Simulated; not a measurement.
Saddle point of CH$_{5}$BO$_{2}$, singlet (CH₅BO₂ ([CH3][O][BH][OH]) → CH₄O ([CH3][OH]) + BHO ([BH][O]) (still joined by a long B–O bond); bonds formed: O2–H5; bonds broken: O4–H5; bonds weakened to dative contacts: B1–O2), PBE0-D4/def2-TZVP structure:

```json
{"atom": "B1", "x (Å)": "-1.3200", "y (Å)": "0.2071", "z (Å)": "0.5065"}
{"atom": "O2", "x (Å)": "0.2217", "y (Å)": "0.3178", "z (Å)": "0.5096"}
{"atom": "C3", "x (Å)": "1.0395", "y (Å)": "-0.4490", "z (Å)": "-0.3746"}
{"atom": "O4", "x (Å)": "-1.6449", "y (Å)": "1.4026", "z (Å)": "0.1780"}
{"atom": "H5", "x (Å)": "-0.2313", "y (Å)": "1.2986", "z (Å)": "0.1708"}
{"atom": "H6", "x (Å)": "-1.8158", "y (Å)": "-0.8412", "z (Å)": "0.7760"}
{"atom": "H7", "x (Å)": "2.0651", "y (Å)": "-0.0936", "z (Å)": "-0.2883"}
{"atom": "H8", "x (Å)": "0.6958", "y (Å)": "-0.3480", "z (Å)": "-1.4070"}
{"atom": "H9", "x (Å)": "0.9897", "y (Å)": "-1.4943", "z (Å)": "-0.0712"}
```

Energies are electronic, without zero-point energy. Barriers and step energies count from the start structure reached by relaxing down the imaginary mode; all methods use the PBE0-D4 structures, on which another method's saddle can fall below an end. Program: an electronic-structure code. Basis: def2-TZVPP, with def2-QZVPP for the basis limit. Cores are frozen in the correlated methods. B3LYP uses VWN-RPA correlation. Extrapolation: Hartree–Fock as exp(−7.88 √X), correlation as X^−2.97.

| method | barrier (kcal/mol) | step energy (kcal/mol) |
| --- | --- | --- |
| SPW92 | 44.97 | 43.54 |
| PBE-D4 | ? | 39.78 |
| BLYP-D4 | 48.30 | 37.90 |
| r2SCAN-D4 | 50.35 | 42.39 |
| B97M-V | 54.05 | 43.26 |
| PBE0-D4 | 51.65 | 43.58 |
| B3LYP-D4 | 52.12 | 41.44 |
| r2SCAN0-D4 | 53.68 | 45.04 |
| BHLYP-D4 | 57.65 | 45.58 |
| CAM-B3LYP-D4 | 53.02 | 43.24 |
| wB97X-V | 52.82 | 43.18 |
| wB97M-V | 52.09 | 42.08 |
| B2PLYP | 51.94 | 41.40 |
| PBE-QIDH | 53.38 | 44.62 |
| RPA on PBE | ? | 40.61 |
| HF | 65.92 | 48.82 |
| MP2 | ? | 41.22 |
| CCSD | 54.97 | 43.59 |
| CCSD(T) | 52.41 | 42.08 |

Task: Fill in the withheld barriers. (To be estimated.)

Result: The calculation gives: MP2 50.66; RPA on PBE 51.01; PBE-D4 46.80 kcal/mol. Each is the energy of the saddle less that of the start structure, by the same method.

For comparison, the barrier by CCSD(T) at an estimated basis limit (MP2 extrapolated from triple and quadruple zeta, plus CCSD(T) − MP2 in triple zeta) is 52.59 kcal/mol.

The T1 diagnostic stays at or below 0.017.

Labels in which every atom is bracketed show which atoms are joined, not bond orders.

For scale, one of the runs: CCSD(T)/def2-TZVPP, 194 basis functions, launched by `dft run in.yaml --threads 2 --pin off --events-out ev --progress --plain --max-ram 4352MiB`. Hardware: 2 CPU threads of an Intel Xeon Platinum 8175M, shared host. Wall time 48 s; peak host memory 2.4 GiB.
